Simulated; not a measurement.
The numbers below are computed, except where a source is named.
Species: neutral chlorine. Configuration: [Ne] 3s2 3p5.

Code: a radial shooting solver on a logarithmic mesh with Libxc functionals. Model: scalar-relativistic Kohn-Sham, BLYP, spin-polarised, spherical densities, finite nucleus; open shells are filled with parallel spins first; Fermi nuclear charge, rms radius 3.3654 fm.

Energy parts (eV):
| part | energy |
|---|---|
| total | -12561.774 |
| kinetic | 12619.315 |
| electron-nucleus | -29950.767 |
| Hartree | 5539.178 |
| exchange-correlation | -769.499 |

Orbitals (lengths in bohr, moments of r in powers of bohr; <r^-3> diverges for s and p1/2):
orbital  occ.  eigenvalue (eV)      <r^4>  <r^-3>   <1/r>      <r>
1s up       1        -2752.898  0.0003201       -   16.68  0.09097
1s down     1        -2752.734  0.0003201       -   16.68  0.09096
2s up       1        -252.6199    0.09971       -   3.306   0.4446
2s down     1        -252.4753    0.09954       -   3.306   0.4446
2p up       3        -191.7926    0.09137   102.6   3.207   0.4070
2p down     3        -191.5856    0.09116   102.5   3.206   0.4070
3s up       1         -20.9760      12.72       -  0.9066    1.530
3s down     1         -20.0250      13.17       -  0.9038    1.537
3p up       3          -8.8418      32.65   7.725  0.7506    1.834
3p down     2          -8.0032      36.45   7.537  0.7403    1.868

The highest occupied level is 3p down at -8.003 eV. For comparison, the ionisation energy in NIST's Atomic Spectra Database is 12.968 eV (measured). In exact Kohn-Sham theory the highest level is minus the ionisation energy, but local and semilocal functionals leave it too shallow, through self-interaction and a potential that decays too fast; potentials with the right tail come closer. The density falls to 0.001 e/bohr^3 at r = 3.93 bohr.

Run time: the calculation behind this needed 0.18 s on one thread (processor not recorded).
